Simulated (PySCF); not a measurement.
# Oscillator strengths, rates and cross-sections

Species: Sn(SH)Me3, C₃H₁₀SSn.
SMILES: `[CH3][Sn]([CH3])([CH3])[SH]`

Level of theory: PySCF, TDDFT B3LYP/def2-SVPD, vertical, gas phase, core orbitals frozen in the response, def2 core potentials past Kr. Isolated species at its PBE0-D3(BJ)/def2-SVP geometry, gas phase. Spin–orbit coupling is left out.

Computed singlets with f of 0.002 or more:

| state | E (eV) | f |
| --- | --- | --- |
| S1 | 5.25 | 0.068 |
| S3 | 6.07 | 0.0031 |
| S4 | 6.42 | 0.0022 |
| S5 | 6.59 | 0.060 |
| S6 | 6.70 | 0.084 |
| S7 | 6.80 | 0.084 |
| S8 | 6.89 | 0.056 |
| S9 | 7.07 | 0.011 |
| S10 | 7.21 | 0.0046 |

Problem. Give A, τ, |μ| and ∫σ dE for each state.

Solution. A / s⁻¹ = 0.6670 f (ν̃ / cm⁻¹)² and τ = 1/A in vacuum; |μ| follows from f = (2/3) ΔE |μ|² (atomic units, 1 au = 2.5417 D); ∫σ dE = 109.76 f Mb·eV.

```
state  A (s⁻¹)       τ  |μ| (D)  ∫σ dE (Mb·eV)
   S1  8.1×10⁷   12 ns     1.84            7.4
   S3  5.0×10⁶  200 ns     0.37           0.34
   S4  3.8×10⁶  260 ns     0.30           0.24
   S5  1.1×10⁸  8.8 ns     1.55            6.6
   S6  1.6×10⁸  6.1 ns     1.82            9.3
   S7  1.7×10⁸  5.9 ns     1.80            9.2
   S8  1.2×10⁸  8.6 ns     1.47            6.2
   S9  2.4×10⁷   42 ns     0.64            1.2
  S10  1.0×10⁷   96 ns     0.41            0.5
```

The rates are for emission to S0 at the absorption energy, with no other channel.

Problem. How much energy does a mole of photons resonant with S7 carry?

Solution. 6.800 eV × 96.485 = 656 kJ/mol (157 kcal/mol).

Problem. Which computed singlets stay under f = 0.002?

Solution. S2 (5.61 eV, f 0.0008).

Problem. Suppose S1 emitted 0.3 eV lower with the same transition dipole. How would A change?

Solution. At fixed |μ|, A goes as the cube of the energy: (4.95/5.25)³ = 0.84, which makes τ about 15 ns.

All these states lie below the vertical ionisation energy of 8.75 eV (ΔSCF).

Cost: the TDDFT B3LYP/def2-SVPD run behind this (15 atoms in its input) took 2.8 min of wall time on one thread of Intel Xeon at 2.5 GHz, with a peak memory of 0.99 GiB. The host was shared with other jobs.
